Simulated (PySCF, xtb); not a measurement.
One start, two levels: Sb2Cl2, start arrangement: cis-bent.

```xyz
4

Sb    -0.3742    -1.6818    -0.2504
Sb     0.4849     0.1392     1.6664
Cl    -0.8572    -0.9286    -2.4972
Cl     0.7466     2.4712     1.0813
```
Charge 0, spin multiplicity 1.

With GFN2-xTB as run in xtb 6.7.1 the first stationary point (minimum) lies 0.345 eV below the start; the network of the start is kept, and the end is a cis-bent chain Cl–Sb–Sb–Cl; point group C2v.

Q: What does PBE-D3(BJ)/def2-SVP with def2 ECPs, restricted, density fitting as run in PySCF give from the same start?

A: The same connectivity: the first stationary point (minimum) lies 0.258 eV below the start; the network of the start is kept, and the end is a cis-bent chain Cl–Sb–Sb–Cl; point group C2v.
Distances (Å): Sb1–Sb2 2.711, Sb1–Cl3 2.393, Sb2–Cl4 2.393; angles (°): Sb2–Sb1–Cl3 100.1, Sb1–Sb2–Cl4 100.1. Spin–orbit coupling is left out, which matters for heavy atoms.
PBE-D3(BJ): Another start of this set ends 0.141 eV lower at this level (a trans-bent chain Cl–Sb–Sb–Cl; that end against this one: another conformation, Cl–Sb–Sb–Cl torsions 180° against 0°; C2h). Bonds are judged by distance (1.2 times the sum of covalent radii, 1.32 for bridging hydrogen, 1.5 where pieces are held stiffly; atoms across a flat four-ring of two O, N, S or halogen bridges, and doubly bridged s-block atoms, are not joined).
